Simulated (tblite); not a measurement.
Compound: C₇H₇NS (charge +1 and doublet state).
Numbering: `[S:1]=[CH:2][CH2:3][C:4]1=[CH:5][CH:6]=[N:7][CH:8][CH+:9]1` (hydrogens: H10 on C2; H11, H12 on C3; H13 on C5; H14 on C6; H15 on C8; H16 on C9)

Cartesian coordinates in Å at the GFN2-xTB level; atoms count from 1:
```
atom  x, y, z in Å
S1     3.8398    0.3448    0.6136
C2     2.4135   -0.3426    0.3204
C3     1.4702    0.1259   -0.7281
C4     0.0329    0.0846   -0.2632
C5    -0.6966    1.2621   -0.1561
C6    -2.0225    1.1796    0.2602
N7    -2.5559    0.0249    0.5477
C8    -1.9125   -1.1074    0.4485
C9    -0.5814   -1.1244    0.0469
H10    2.1068   -1.2105    0.8982
H11    1.5720   -0.5591   -1.5815
H12    1.7425    1.1248   -1.0730
H13   -0.2667    2.2249   -0.3827
H14   -2.6409    2.0593    0.3700
H15   -2.4495   -2.0123    0.6948
H16   -0.0592   -2.0658   -0.0271
```

Method: GFN2-xTB as coded in tblite; computed harmonic values from a numerical Hessian at the method's own geometry, unscaled. The method is semi-empirical: single wavenumbers can be off by several per cent or more. One conformer, not necessarily the lowest. Open shells enter through the occupations alone, without spin polarisation, and single modes of such species can be off by tens of per cent.

Harmonic wavenumbers (cm⁻¹): 29.8, 59.9, 124.9, 242.8, 289.4, 337.7, 347.5, 481.7, 546.7, 596.9, 675.3, 703.0, 781.4, 823.1, 826.6, 883.0, 898.2, 909.2, 978.0, 994.3, 1075.5, 1094.7, 1103.9, 1138.1, 1168.9, 1196.5, 1209.1, 1220.9, 1275.6, 1297.4, 1387.9, 1401.4, 1439.6, 1526.9, 1575.0, 2899.9, 2981.7, 3005.3, 3071.7, 3074.6, 3096.9, 3105.0.

A = 4259, B = 651.1, C = 602.0 MHz; mass 137.030 u (most abundant isotopes); point group C1, symmetry number 1; spin multiplicity 2.

Zero-point energy?

½Σν̃ = 25938 cm⁻¹ = 74.16 kcal/mol.

What is S at 200 K and 1 bar for an ideal gas of classical rigid rotors and harmonic oscillators?

Translation 38.70, rotation 28.45, vibration 15.28, spin (R ln 2) 1.38: S = 83.8 cal/(mol K).

And Cp and H(200 K) − H(0)?

Cp = 23.29 cal/(mol K), of which vibrations give 15.35 (their classical limit is 42 R = 83.5); H(200 K) − H(0) = 3.13 kcal/mol without the zero-point energy, 1.54 from vibrations.

Blend soft modes into free rotors: weight 1/[1 + (100 cm⁻¹/ν̃)⁴] for the oscillator and the rest for a rotor with moment μB/(μ + B), μ = h/(8π²ν), B = 10⁻⁴⁴ kg m². What vibrational entropy results?

13.30 cal/(mol K) in place of 15.28, which changes −T·S at 200 K by +0.40 kcal/mol.

What must be added to the electronic energy to get the Gibbs energy at 200 K and 1 bar?

ZPE + [H(200 K) − H(0)] − T·S = 74.16 + 3.13 − 16.76 = 60.53 kcal/mol.

Which modes carry the vibrational entropy at 200 K?

29.8 cm⁻¹: 5.05; 59.9 cm⁻¹: 3.68; 124.9 cm⁻¹: 2.27; 242.8 cm⁻¹: 1.11; 289.4 cm⁻¹: 0.85; 337.7 cm⁻¹: 0.65 cal/(mol K); the other 36 give 1.67 together.

Hindered rotation and anharmonicity are outside this model. Other conformers, if any are populated, would add a mixing term that is left out. The structure is chiral; the term R ln 2 for an equal mix with its mirror image is left out.

Time and hardware: the GFN2-xTB harmonic vibrations run behind this (16 atoms in its input) took 2.2 s of wall time on one thread of Intel Xeon at 2.5 GHz. The host was shared with other jobs, which can slow a run.
